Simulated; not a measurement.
Reactions of `[F][GeH2][S][GeH3]`.

Calculated with an electronic-structure code (gas phase, PBE0-D4/def2-TZVP geometries, no zero-point term in ΔE). CBS: MP2 limit from def2 TZ/QZ plus the TZ coupled-cluster correction, frozen cores. This one scheme is used for every species. DFT in def2-TZVPP. B3LYP here is the variant with VWN-RPA as its local correlation; programs differ in this. For Ge outer-core shells are correlated without core-valence functions, which leaves a few kJ/mol of doubt a bond. Scalar relativity is left out up to krypton. Each species was taken in one conformer, which may not be the lowest.

```
                                                                                reaction  B3LYP-D4 (kJ/mol)  ωB97M-V (kJ/mol)  CCSD(T)/CBS(def2) (kJ/mol)
    `[F][GeH2][S][GeH3]` + `O[Si](F)(Cl)Cl` → `F[Si](Cl)(Cl)[O][GeH3]` + `[F][GeH2][SH]`                  2                 6                           7
                   `[F][GeH2][S][GeH3]` + `CCC#N` → `C[CH]([GeH3])C#N` + `[F][GeH2][SH]`                 70                69                          66
          `[F][GeH2][S][GeH3]` + `C[SiH](F)F` → `F[SiH](F)[CH2][GeH3]` + `[F][GeH2][SH]`                 64                61                          60
                                     `[F][GeH2][S][GeH3]` + H₂ → `[GeH3][S][GeH3]` + H–F                 50                48                          41
                             `[F][GeH2][S][GeH3]` + H₂S → `[F][GeH2][SH]` + `[SH][GeH3]`                  7                 7                          10
                `[F][GeH2][S][GeH3]` + disilane → `[F][GeH2][SiH2][SiH3]` + `[SH][GeH3]`                 40                43                          43
         `[F][GeH2][S][GeH3]` + `CC(=O)[SiH3]` → `O=[C]([SiH3])[GeH2][F]` + `C[S][GeH3]`                117               123                         123
            `[F][GeH2][S][GeH3]` + `CN[SiH2]O` → `C[N]([GeH3])[SiH2]O` + `[F][GeH2][SH]`                 44                44                          42
              `[F][GeH2][S][GeH3]` + `OC(F)(F)F` → `[F][GeH2][O]C(F)(F)F` + `[SH][GeH3]`                 18                18                          21
`[F][GeH2][S][GeH3]` + `[AlH2][CH2][SiH3]` → `[AlH2][CH2][SiH2][GeH3]` + `[F][GeH2][SH]`                 27                25                          25
```

Largest T1 diagnostic: 0.015, for `CC(=O)[SiH3]`.

Wall-clock times of runs on species here (2 to 14 atoms): PBE0-D4/def2-TZVPP single point (24 runs), 0.05 to 9 s each on 2 to 4 threads, plus one NVIDIA H100 GPU for 2 of the runs; B97M-V/def2-TZVPP single point (18 runs), 0.15 to 11 s each on 2 to 4 threads, plus one NVIDIA H100 GPU for one of the runs; PBE0-D4/def2-TZVP relaxation (24 runs), 0.15 s to 4 min each on 2 to 4 threads, plus one NVIDIA H100 GPU for 4 of the runs; PBE0-D4/def2-TZVP vibrational analysis (18 runs), 0.15 s to 3.5 min each on 2 to 4 threads, plus one NVIDIA H100 GPU for one of the runs. They ran on various AMD EPYC, Arm Neoverse and Intel Xeon processors (where recorded). Some hosts and some GPUs were shared with other jobs. The program was a development build.
